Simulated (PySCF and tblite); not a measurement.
3 regioisomers of C5H7F3O2:

```json
{"isomer": "A", "SMILES": "[F:1][C:2]([F:3])([F:4])[CH:5]1[O:6][CH2:7][CH2:8][CH2:9][O:10]1"}
{"isomer": "B", "SMILES": "[F:1][C:2]([F:3])([F:4])[CH:5]1[CH2:6][O:7][CH2:8][O:9][CH2:10]1"}
{"isomer": "C", "SMILES": "[F:1][C:2]([F:3])([F:4])[C@@H:5]1[CH2:6][CH2:7][O:8][CH2:9][O:10]1"}
```

Computed spectrum of one of them (conformer average at 298.15 K; GFN1-xTB geometries, energies PBE/pcSseg-1 (IEF-PCM, acetone) (D3(BJ) added where defined), GIAO shieldings PBE/pcSseg-1 (IEF-PCM, acetone); references on GFN2-xTB geometries), in ppm: ¹H (against TMS): 5.54 (1H), 4.63 (2H), 4.32 (2H), 2.19 (1H), 1.49 (1H). ¹³C (against TMS): 136.3 (1C), 104.4 (1C), 72.9 (2C), 31.7 (1C). Of the H, only those on carbon are given.

(1) Which isomer is it?

Unscaled ¹⁹F shifts at such levels can be off by tens of ppm; differences between conformers or isomers are more reliable. Shifts are unscaled: against experiment ¹³C can be off by 15 ppm or more and ¹H by 0.8 ppm. The cap on conformers cut off some of the population, so the set may be incomplete.

Answers

(1) A. Signals are matched in order of shift, without assignment. After a straight-line scaling (slope 0.85 to 1.15) of computed carbon shifts, the largest errors are A 0.9 ppm (at 31.7), B 8.2 ppm (at 31.7), C 7.9 ppm (at 72.9). Assigned: ¹H (against TMS): 5.54 (H5, 1H), 4.63 (H7a/H9a, 2H), 4.32 (H7b/H9b, 2H), 2.19 (H8a, 1H), 1.49 (H8b, 1H). ¹³C (against TMS): 136.3 (C2), 104.4 (C5), 72.9 (C7/C9), 31.7 (C8). For comparison, at another level (GFN2-xTB geometries, energies PBE0/pcSseg-1 (IEF-PCM, methanol) (D3(BJ) added where defined), GIAO shieldings PBE0/pcSseg-1 (IEF-PCM, methanol)) the isomers give: A: ¹H (against TMS): 5.25 (H5, 1H), 4.50 (H7a/H9a, 2H), 4.16 (H7b/H9b, 2H), 2.18 (H8a, 1H), 1.36 (H8b, 1H). ¹³C (against TMS): 130.9 (C2), 100.6 (C5), 71.2 (C7/C9), 29.9 (C8). ¹⁹F (against CFCl3): -96.6 (F1/F3/F4). B: ¹H (against TMS): 5.19 (H8a, 1H), 5.15 (H8b, 1H), 4.42 (H6a/H10a, 2H), 4.35 (H6b/H10b, 2H), 2.33 (H5, 1H). ¹³C (against TMS): 137.0 (C2), 97.6 (C8), 68.2 (C6/C10), 43.7 (C5). ¹⁹F (against CFCl3): -85.1 (F1/F3/F4). C: ¹H (against TMS): 5.41 (H9a, 1H), 5.11 (H9b, 1H), 4.47 (H7a, 1H), 4.36 (H5, 1H), 4.03 (H7b, 1H), 2.11 (H6a, 1H), 1.62 (H6b, 1H). ¹³C (against TMS): 134.4 (C2), 97.7 (C9), 79.3 (C5), 69.4 (C7), 29.5 (C6). ¹⁹F (against CFCl3): -95.4 (F1/F3/F4).

Run time: the calculation behind this (17 atoms in its input) took 12 min (wall time) on one thread of Intel Xeon 6975P-C, with a peak memory of 1.3 GiB. The host was shared with other jobs.
